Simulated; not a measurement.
U70+, configuration [Ar] 3d4. All-electron calculation, scalar-relativistic Kohn-Sham, BLYP, spin-polarised, spherical densities, finite nucleus; open shells are filled with parallel spins first (spin-orbit coupling, left out, can overturn this in heavy ions); Fermi nuclear charge, rms radius 5.8571 fm. Program: a radial shooting solver on a logarithmic mesh with Libxc functionals.

Unscreened Slater integrals over Kohn-Sham orbitals (cm^-1). They are taken over the spin-up orbitals.

integral,value
"F0(3d,3d)",1540100
"F2(3d,3d)",796750
"F4(3d,3d)",515620
"F0(3d,3p)",1433100
"F2(3d,3p)",687120
"G1(3d,3p)",730820
"G3(3d,3p)",490500
"F0(3d,3s)",1445100
"G2(3d,3s)",595800
"F0(3d,2p)",1947600
"F2(3d,2p)",591020
"G1(3d,2p)",558750
"G3(3d,2p)",321590
"F0(3p,3p)",1373100
"F2(3p,3p)",683050
"F0(3p,3s)",1380100
"G1(3p,3s)",898850
"F0(3p,2p)",1823300
"F2(3p,2p)",466860
"G0(3p,2p)",189560
"G2(3p,2p)",209020
"F0(3s,3s)",1390400
"F0(3s,2p)",1815500
"G1(3s,2p)",191740
"F0(2p,2p)",3773200
"F2(2p,2p)",1771600

Derived for the open shells (J is the average intra-shell exchange parameter used in DFT+U). 3d: Racah B = F2/49 - 5 F4/441 = 10410 cm^-1, C = 35 F4/441 = 40920 cm^-1, C/B = 3.93, F4/F2 = 0.647, J = (F2 + F4)/14 = 93740 cm^-1.

Time and hardware: the calculation behind this took 0.13 s on one thread (processor not recorded).
